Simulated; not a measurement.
The numbers below are computed, except where a source is named.
The bismuth ion Bi2+, configuration [Hg] 6d1 (not the ground configuration).

Level of theory: scalar-relativistic Kohn-Sham, r2SCAN, spin-polarised, spherical densities, finite nucleus; open shells are filled with parallel spins first (spin-orbit coupling, left out, can overturn this in heavy ions); meta-GGA in the generalised Kohn-Sham scheme; Fermi nuclear charge, rms radius 5.5211 fm (a radial shooting solver on a logarithmic mesh with Libxc functionals).

Energy parts (hartree):
| part | energy |
|---|---|
| total | -21525.5560 |
| kinetic | 24398.9325 |
| electron-nucleus | -53730.6373 |
| Hartree | 8200.6461 |
| exchange-correlation | -394.4974 |

Orbitals (lengths in bohr, moments of r in powers of bohr; r(max) is where P^2 peaks):
orbital,occ.,eigenvalue (hartree),<r^2>,<r>,r(max),<1/r>
1s down,1,-3334.954,0.0003464,0.01580,0.009660,103.2
1s up,1,-3334.954,0.0003464,0.01580,0.009660,103.2
2s up,1,-600.9823,0.005244,0.06648,0.05618,24.27
2s down,1,-600.9818,0.005244,0.06648,0.05618,24.27
2p up,3,-514.2536,0.004487,0.06055,0.04691,21.22
2p down,3,-514.2533,0.004487,0.06055,0.04691,21.22
3s up,1,-146.1012,0.03365,0.1715,0.1583,9.004
3s down,1,-146.1011,0.03365,0.1715,0.1583,9.004
3p up,3,-121.2176,0.03498,0.1736,0.1587,8.118
3p down,3,-121.2175,0.03498,0.1736,0.1587,8.118
3d up,5,-96.13489,0.02904,0.1575,0.1296,7.601
3d down,5,-96.13464,0.02904,0.1575,0.1296,7.601
4s up,1,-34.39104,0.1603,0.3770,0.3558,3.875
4s down,1,-34.39076,0.1603,0.3770,0.3558,3.875
4p up,3,-26.20348,0.1837,0.4022,0.3757,3.482
4p down,3,-26.20326,0.1837,0.4022,0.3757,3.482
4d up,5,-16.78556,0.2057,0.4223,0.3814,3.131
4d down,5,-16.78529,0.2057,0.4223,0.3814,3.131
5s up,1,-6.66862,0.7786,0.8339,0.7718,1.636
5s down,1,-6.66704,0.7787,0.8339,0.7718,1.636
4f up,7,-6.43529,0.2322,0.4411,0.3430,2.744
4f down,7,-6.43492,0.2322,0.4410,0.3430,2.744
5p up,3,-4.37326,1.015,0.9492,0.8604,1.405
5p down,3,-4.37175,1.016,0.9495,0.8604,1.405
5d up,5,-1.77842,1.711,1.219,1.030,1.074
5d down,5,-1.77707,1.709,1.218,1.030,1.074
6s up,1,-1.22001,4.690,2.045,1.822,0.6299
6s down,1,-1.21879,4.574,2.022,1.816,0.6367
6d up,1,-0.37251,18.66,4.077,3.584,0.3026

The highest occupied level is 6d up at -10.136 eV. The spin density at the nucleus is -9.693 e/bohr^3 (1s -0.052, 2s -0.159, 3s 0.026, 4s 0.240, 5s -0.277, 6s -9.470). Summed over all electrons, <r^2> = 60.01 bohr^2, which gives a Langevin (diamagnetic) susceptibility term of -47.5 x 10^-6 cm^3/mol. The electron density at the nucleus is 3.212e+06 e/bohr^3 (large components only).

The calculation behind this took 0.44 s of wall time on one thread (processor not recorded).
